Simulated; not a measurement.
The gradient vanishes at this geometry of Si(SiH3)4.

```xyz
17

Si     0.0016     0.0019     0.0003
Si     1.7823     0.2403    -1.5157
H      3.0909     0.2494    -0.7882
H      1.7903    -0.8933    -2.4939
H      1.6525     1.5234    -2.2764
Si     0.0193     1.7955     1.5198
H     -0.1238     3.0969     0.7935
H     -1.1121     1.6670     2.4920
H      1.3048     1.8182     2.2870
Si    -2.0334    -0.0080    -1.1765
H     -2.0675    -1.1448    -2.1506
H     -3.1837    -0.1589    -0.2297
H     -2.2062     1.2721    -1.9340
Si     0.2377    -2.0218     1.1729
H     -0.8863    -2.1958     2.1467
H      0.2271    -3.1792     0.2233
H      1.5293    -2.0400     1.9299
```
Charge 0, spin multiplicity 1.

Problem. A frequency calculation with PBE/def2-TZVP, restricted as run follows. What does it show?

Solution. Minimum. Vibrational wavenumbers (cm⁻¹): 69, 77, 77, 86, 86, 87 (the lowest ones).
